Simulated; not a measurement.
Kinetic energies: the exact non-interacting value of the Kohn-Sham orbitals and orbital-free approximations, as 100 (|E| - |E exact|)/|E exact|, negative where the magnitude is too small. Species: Lr2+ [Rn] 5f14 7s1; Mn [Ar] 3d5 4s2; Ac3+ [Rn]; Ca+ [Ar] 4s1; Tb55+ [Ne]. Calculated with a radial shooting solver on a logarithmic mesh with Libxc functionals: non-relativistic Kohn-Sham, LDA (Slater exchange, Perdew-Wang correlation), spin-polarised, spherical densities, point nucleus. Every spin shell is full or empty, so the densities are truly spherical. Functionals are evaluated on that one density, not self-consistently.

functional	Lr2+	Mn	Ac3+	Ca+	Tb55+
exact (hartree)	33542.6	1147.21	23708.4	674.445	7886.98
Thomas-Fermi	-4.24	-6.64	-4.45	-6.95	-5.92
von Weizsacker	-67.52	-47.37	-65.87	-43.43	-44.75
TF + vW	+28.24	+45.99	+29.69	+49.62	+49.33
TF + vW/9	-0.63	-0.79	-0.65	-0.67	+0.22
TF + vW/5	+2.25	+3.89	+2.38	+4.36	+5.13
LC94	+0.04	-0.04	+0.04	+0.06	+0.86
APBEK	+0.05	+0.07	+0.06	+0.18	+0.92
revAPBEK	+0.17	+0.34	+0.19	+0.49	+1.23
Perdew 92	-0.63	-0.78	-0.65	-0.66	+0.24
Pearson	-0.76	-1.35	-0.79	-1.42	-0.69
LKT	+14.47	+25.35	+15.28	+27.85	+28.45
PG1	+11.25	+20.20	+11.90	+22.35	+23.29
Ernzerhof	-0.45	-0.35	-0.46	-0.14	+1.03

Timing: 5 timed runs behind this took 0.09 to 0.4 s of wall time each (median 0.17 s), on one thread (processor not recorded).
